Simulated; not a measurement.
Reactions of AsBGaH$_{6}$N, SMILES `B[As](N)[GaH2]`.

Computed with an electronic-structure code on PBE0-D4/def2-TZVP structures; ΔE is electronic, products minus reactants. CCSD(T)/CBS is the MP2 limit (def2-TZVPP, def2-QZVPP) plus CCSD(T) − MP2 in def2-TZVPP, frozen cores. This one scheme is used for every species, atoms too. For atomizations the MP2-based limit and the directly extrapolated one differ by several kJ/mol either way, and by 10 to 25 for some Ge, Se and Sn compounds, so smaller differences from it don't rank the levels. No spin–orbit coupling; open shells (•) take unrestricted orbitals. Spin–orbit coupling would lower the free atoms: a little for B; clearly for Ga. Bonds to As, Ga are less sure, by a few kJ/mol each and by 10 to 20 or more in all where they break to atoms, as the def2 sets lack core-valence functions. Scalar relativity is left out up to krypton. Each species was taken in one conformer, which may not be the lowest.

Q: Order these by ΔE at CCSD(T)/CBS, lowest first. (Estimate.)
A. `B[As](N)[GaH2]` + `OBCl` → `O[B](Cl)[GaH2]` + `B[AsH]N`
B. `B[As](N)[GaH2]` + `CC(C)N` → `BNC(C)C` + `N[AsH][GaH2]`
C. `B[As](N)[GaH2]` + `CO[SiH2]S` → `BS[SiH2]OC` + `N[AsH][GaH2]`
D. `B[As](N)[GaH2]` + `N=CCl` → `B/N=C\Cl` + `N[AsH][GaH2]`
E. `B[As](N)[GaH2]` → As• + B• + Ga• + 6 H• + N•

A: B (-92.9 kJ/mol), D (-54.1 kJ/mol), C (-35.9 kJ/mol), A (+107.9 kJ/mol), E (+2827.2 kJ/mol).

Largest T1 diagnostic: 0.016, for `B[As](N)[GaH2]`.

Wall-clock times of runs on species here (5 to 15 atoms): PBE0-D4/def2-TZVPP single point (11 runs), 0.95 to 7 s each on 2 to 4 threads; CCSD(T)/def2-QZVPP single point (2 runs), 14 s to 4.8 min each on 2 threads, plus one NVIDIA H100 GPU for one of the runs. They ran on various AMD EPYC, Arm Neoverse and Intel Xeon processors (where recorded). Some hosts and some GPUs were shared with other jobs. The program was a development build.
